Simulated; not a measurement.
Reactions of C$_{2}$H$_{4}$BNO (`N=C1BCO1`).

Program: an electronic-structure code. Geometries: PBE0-D4/def2-TZVP. ΔE: electronic, gas phase. CCSD(T)/CBS adds triple-zeta CCSD(T) − MP2 to the extrapolated MP2 energy (def2 sets, frozen cores). This one scheme is used for every species, atoms too. Functionals use def2-TZVPP. No spin–orbit coupling; open shells (•) take unrestricted orbitals. Spin–orbit coupling would lower the free atoms: a little for B, C, O. Each species was taken in one conformer, which may not be the lowest. Close contacts that the SMILES don't draw, and that count in the energies: O···B 1.66 Å in `BC(=O)N=C`.

```json
{"reaction": "`N=C1BCO1` → `B1C=NCO1`", "ωB97X-V (kcal/mol)": "-55.8", "CCSD(T)/def2-SVP (kcal/mol)": "-62.3", "r2SCAN-D4 (kcal/mol)": "-55.6"}
{"reaction": "`N=C1BCO1` → `BCOC#N`", "ωB97X-V (kcal/mol)": "4.4", "CCSD(T)/def2-SVP (kcal/mol)": "-1.5", "r2SCAN-D4 (kcal/mol)": "5.8"}
{"reaction": "`N=C1BCO1` → B• + 2 C• + 4 H• + N• + O•", "ωB97X-V (kcal/mol)": "873.1", "CCSD(T)/def2-SVP (kcal/mol)": "818.0", "r2SCAN-D4 (kcal/mol)": "874.6"}
{"reaction": "`N=C1BCO1` → `NB1CC1=O`", "ωB97X-V (kcal/mol)": "-24.0", "CCSD(T)/def2-SVP (kcal/mol)": "-27.8", "r2SCAN-D4 (kcal/mol)": "-26.6"}
{"reaction": "`N=C1BCO1` → `BC(=O)N=C`", "ωB97X-V (kcal/mol)": "-2.4", "CCSD(T)/def2-SVP (kcal/mol)": "-8.7", "r2SCAN-D4 (kcal/mol)": "-6.2"}
```

**Question.** Give the CCSD(T)/CBS values in the same order. (Best estimate.)

**Answer.** The calculation gave: -57.9, 3.1, 864.1, -24.4, -2.3 kcal/mol.

Largest T1 diagnostic: 0.018, for `BC(=O)N=C`.

Wall times of runs on species here (9 atoms): PBE0-D4/def2-TZVPP single point (5 runs), 2.5 to 3 s each; r2SCAN-D4/def2-TZVPP single point (5 runs), 4.5 to 6 s each; PBE0-D4/def2-TZVP relaxation (5 runs), 24 to 45 s each; PBE0-D4/def2-TZVP vibrational analysis (5 runs), 1.8 to 2.4 min each. They ran on 2 threads of Arm Neoverse V1 or Arm Neoverse V2. The hosts were shared, and the program was a development build.
